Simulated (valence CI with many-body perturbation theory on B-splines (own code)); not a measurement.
**Run record, Rn⁸¹⁺**

Computed by configuration interaction combined with many-body perturbation theory (CI+MBPT): three valence electrons over a frozen Dirac-Fock core [He], radial functions for each j: 6 s, 6 p, 5 d, 3 f, 1 g, with the one-electron correlation potential Σ1 (screened to all orders), the two-electron term Σ2, the three-electron term Σ3, Breit, model QED; selected single and double excitations, second order for the rest, scaled by the run's own slope (own B-spline code, finite nucleus).

Command, and the settings that its task file holds:

```sh
python run_cv.py task.json out
```

```
atom Rn  Z=86  mass_number=222  rms_radius_fm=5.6915
core [He]
valence 2s2 2p1
avg = 1
basis = S
breit = 1
cap = 10000
capref = 1200
cscale = 1
de = 0.0
dress = 0
eps = 2e-08
extrap = 1
h = 0.8
hh = 1
l2 = 3
lcore = 6
maxit = 60
n2 = 5
natural = 1
nlev = 21
nno = [3, 3, 3, 2, 1]
nroot = 26
nsp = [3, 3, 2, 1, 0]
pt2 = 1
qed = 1
rpa = 1
s1 = 1
s2 = 1
s3 = 1
screen = 1
tol = 2e-05
whole = 1
```

It took 4.2 s on 1 thread of Arm Neoverse V1 (shared host).

Log. The first blocks belong to the next ion, which gives the ionisation energy. Fields: 2J, parity (1 odd), roots, reference size, generating configurations, candidates as configurations/state functions, variational space P, stored matrix elements, Davidson steps; e2 is the range of second-order energies in hartree. The first line gives the box (bohr), its intervals, the orbitals and the steps of their self-consistent field. Window is the range of levels sought, series limit the energy at which the first omitted orbital would enter, core excitation an estimate of the first excitation out of the core, left out the lowest levels not solved, and shifts from estimates the range by which levels moved from their first estimate, all in cm⁻¹.

```
rmax 0.7 intervals 31 orbitals 36 references ['2s2 2p', '2s 2p2', '2p3'] scf 2 t 0.2
2J=0 par=0 roots 2 ref 15 generators 2 cand 92/92 P 107/107 nnz 0 it 0
   second order: generators 3 cand 0/0 e2 -0.00000 -0.00000
2J=0 par=1 roots 2 ref 11 generators 2 cand 73/73 P 84/84 nnz 0 it 0
   second order: generators 5 cand 0/0 e2 -0.00000 -0.00000
2J=2 par=1 roots 2 ref 28 generators 2 cand 188/188 P 214/214 nnz 0 it 0
2J=2 par=1 roots 2 ref 28 generators 2 cand 2/2 P 216/216 nnz 0 it 0
   second order: generators 2 cand 0/0 e2 -0.00000 -0.00000
reference levels 291, estimated 149, window 125898576 1/cm; series limit 168473252, core excitation 664957184
2J=1 par=1 roots 7 ref 32 generators 6 cand 86/111 P 1651/2422 nnz 0 it 3
2J=1 par=1 roots 7 ref 32 generators 9 cand 75/93 P 1672/2456 nnz 0 it 4
   second order: generators 11 cand 131/164 e2 -0.00000 -0.00000
2J=1 par=0 roots 8 ref 34 generators 7 cand 107/130 P 1680/2492 nnz 0 it 3
2J=1 par=0 roots 8 ref 34 generators 11 cand 96/113 P 1702/2527 nnz 8.1e+05 it 4
   second order: generators 12 cand 122/145 e2 -0.00000 -0.00000
2J=3 par=1 roots 7 ref 47 generators 8 cand 582/1142 P 1556/3093 nnz 1.3e+06 it 4
2J=3 par=1 roots 7 ref 47 generators 11 cand 475/998 P 1597/3193 nnz 1.4e+06 it 3
   second order: generators 13 cand 523/1035 e2 -0.00000 -0.00000
2J=3 par=0 roots 6 ref 45 generators 6 cand 573/1128 P 1488/3018 nnz 1.2e+06 it 4
2J=3 par=0 roots 6 ref 45 generators 8 cand 358/652 P 1522/3087 nnz 1.3e+06 it 3
   second order: generators 9 cand 418/726 e2 -0.00000 -0.00000
2J=5 par=0 roots 3 ref 39 generators 4 cand 539/1321 P 1414/3075 nnz 1.3e+06 it 4
2J=5 par=0 roots 3 ref 39 generators 6 cand 324/784 P 1442/3160 nnz 1.4e+06 it 3
   second order: generators 8 cand 461/983 e2 -0.00000 -0.00000
2J=5 par=1 roots 2 ref 36 generators 3 cand 518/1265 P 1356/2963 nnz 1.2e+06 it 4
2J=5 par=1 roots 2 ref 36 generators 4 cand 345/837 P 1384/3033 nnz 1.3e+06 it 3
   second order: generators 5 cand 416/929 e2 -0.00000 -0.00000
2J=7 par=1 roots 1 ref 21 generators 1 cand 199/432 P 1175/2648 nnz 1.1e+06 it 3
2J=7 par=1 roots 1 ref 21 generators 2 cand 186/410 P 1210/2719 nnz 1.1e+06 it 3
   second order: generators 3 cand 282/674 e2 -0.00000 -0.00000
left out: unestimated 183513169, estimated 133131506, shifts from estimates -0 to 4
operators 0.1
```

The Davidson iterations converged. The settings are bad on purpose, so the numbers may not be properties of the ion.

No measured spectrum was set against this ion. As an estimate, large intervals hold to a few tenths of a per cent, small ones and those within an open d or f shell to about a per cent.

```
Valence energy                            : -3021.64 hartree
Ionisation energy                         : 26822 eV (NIST: 26830 ± 160 eV (theoretical))
Reference configurations for the orbitals : 2s2 2p, 2s 2p2, 2p3
Radial orbitals                           : 36
Box radius                                : 0.7118 bohr
Largest variational space                 : 3193
Lowest levels                             : (2s^2 2p1/2) J=1/2 0.0, (2s 2p1/2^2) J=1/2 356.2, (2s^2 2p3/2) J=3/2 2948.7, (2s 2p1/2 2p3/2) J=3/2 [a] 3201.7, (2s 2p1/2 2p3/2) J=5/2 3244.8, (2s 2p1/2 2p3/2) J=1/2 3337.8, (2s 2p1/2 2p3/2) J=3/2 [b] 3338.7, (2p1/2^2 2p3/2) J=3/2 3704.2, (2s 2p3/2^2) J=5/2 6168.3, (2s 2p3/2^2) J=1/2 6303.5, (2s 2p3/2^2) J=3/2 6304.0, (2p1/2 2p3/2^2) J=3/2 6590.1, (2p1/2 2p3/2^2) J=5/2 6611.9, (2p1/2 2p3/2^2) J=1/2 6685.2 eV
```

Levels are named by their leading jj configuration (3d3/2^4 stands for four electrons in 3d with j = 3/2), which in mixed levels can hold well under half, so a name can repeat and another be missing. Letters in brackets count levels of one name in rising energy.
